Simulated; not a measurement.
The same redistribution along the group B, Al, Ga.

Calculated with an electronic-structure code (gas phase, PBE0-D4/def2-TZVP geometries, no zero-point term in ΔE). CCSD(T)/CBS adds triple-zeta CCSD(T) − MP2 to the extrapolated MP2 energy (def2 sets, frozen cores). Functionals use def2-TZVPP. For Br, Ga, Se outer-core shells are correlated without core-valence functions, which leaves a few kJ/mol of doubt a bond. Scalar relativity is left out up to krypton. Each species was taken in one conformer, which may not be the lowest.

| reaction | CCSD(T)/CBS(def2) (kcal/mol) |
| --- | --- |
| `OB(Br)O[SiH3]` + `CC(=N)[SeH]` → `N=C([SiH3])[SeH]` + `COB(O)Br` | 42.0 |
| `[OH][Al]([Br])[O][SiH3]` + `CC(=N)[SeH]` → `N=C([SiH3])[SeH]` + `C[O][Al]([OH])[Br]` | 47.9 |
| `[OH][Ga]([Br])[O][SiH3]` + `CC(=N)[SeH]` → `N=C([SiH3])[SeH]` + `C[O][Ga]([OH])[Br]` | ? |

Task: Fill in the missing values. (Estimate.)

Result: The calculation gave: `[OH][Ga]([Br])[O][SiH3]` + `CC(=N)[SeH]` → `N=C([SiH3])[SeH]` + `C[O][Ga]([OH])[Br]`: +45.7 kcal/mol.

Largest T1 diagnostic: 0.012, for `C[O][Ga]([OH])[Br]`.

Wall-clock times of runs on species here: PBE0-D4/def2-TZVP vibrational analysis (7 runs), 56 s to 9.2 min each. They ran on 2 to 4 threads of various AMD EPYC, Arm Neoverse and Intel Xeon processors (where recorded), plus one NVIDIA H100 GPU for 3 of the runs. Some shared hosts and GPUs; development build.
